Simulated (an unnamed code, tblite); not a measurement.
Cost and result up the ladder for W(CO)6 (WC6O6) (13 atoms). The state is a singlet with charge 0. Geometry: r2SCAN-D4/def2-SVP.

Cartesian coordinates in Å:
```
W -0.0002 -0.0002 0.0001
C -0.0885 -0.1319 -2.0682
O -0.1365 -0.2046 -3.2135
C 0.0882 0.1326 2.0685
O 0.1368 0.2068 3.2137
C -2.0413 -0.3535 0.1110
O -3.1714 -0.5492 0.1733
C 2.0411 0.3528 -0.1095
O 3.1713 0.5481 -0.1703
C -0.3591 2.0397 -0.1154
O -0.5572 3.1693 -0.1799
C 0.3589 -2.0401 0.1141
O 0.5578 -3.1697 0.1761
```

The unnamed code on 4 threads of Intel Xeon 6975P-C on a shared host. Times are rough, summed over both states, and most runs start from the orbitals of an earlier one. No level here is sound enough to serve as a yardstick. The other state is a doublet.

In the def2 sets W takes a core potential; there is no spin–orbit coupling. The xTB rows come from tblite.

Raw xTB energies of ions are shifted by several eV.

```
                            level  functions  wall time
                         GFN1-xTB         57          -
                         GFN2-xTB         57          -
                 PBE-D4/def2-TZVP        412       35 s
r2SCAN-D4/def2-TZVP (with forces)        412       64 s
```

(1) Estimate what each level gives for the vertical IE (eV).

## Answers

(1) 
```json
{"level": "GFN1-xTB", "vertical IE (eV)": "15.13"}
{"level": "GFN2-xTB", "vertical IE (eV)": "12.99"}
{"level": "PBE-D4/def2-TZVP", "vertical IE (eV)": "8.82"}
{"level": "r2SCAN-D4/def2-TZVP (with forces)", "vertical IE (eV)": "8.85"}
```

Wall-clock times with 13 atoms in the input: PBE-D4/def2-TZVP single point in the unnamed code (2 runs), 6.5 to 29 s each on 4 threads; r2SCAN-D4/def2-TZVP single point in the unnamed code (2 runs), 13 to 51 s each on 4 threads. They ran on Intel Xeon 6975P-C. The machines were shared, and the unnamed code was a development build.
